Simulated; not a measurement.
Results at the PBE0-D4/def2-TZVP geometry: HOMO–LUMO gap (ωB97M-V/def2-TZVPP) 12.85 eV; zero-point energy (PBE0-D4/def2-TZVP) 264.1 kJ/mol; size of the dipole moment (B3LYP/def2-TZVPP) 0.54 D.

Each molecule was computed in one conformer, which needn't be the lowest.

Q: Which molecule gave them?
A. `CO[SiH2]OC`
B. `[F][GeH]1[CH2][SiH2][S]1`
C. `C[Si](C)(O)O`
D. `OC(O)C[SiH3]`

A: D. The others give `[F][GeH]1[CH2][SiH2][S]1`: 11.04, 148.5, 2.79; `C[Si](C)(O)O`: 12.33, 267.7, 2.03; `CO[SiH2]OC`: 13.15, 269.1, 1.08.

B3LYP here is the variant with VWN-RPA as its local correlation; programs differ in this.

Wall-clock times of runs on species here: PBE0-D4/def2-TZVP vibrational analysis (4 runs), 3 to 3.6 min each. They ran on 4 threads of various Arm Neoverse and Intel Xeon processors (where recorded). Some shared hosts; development build.
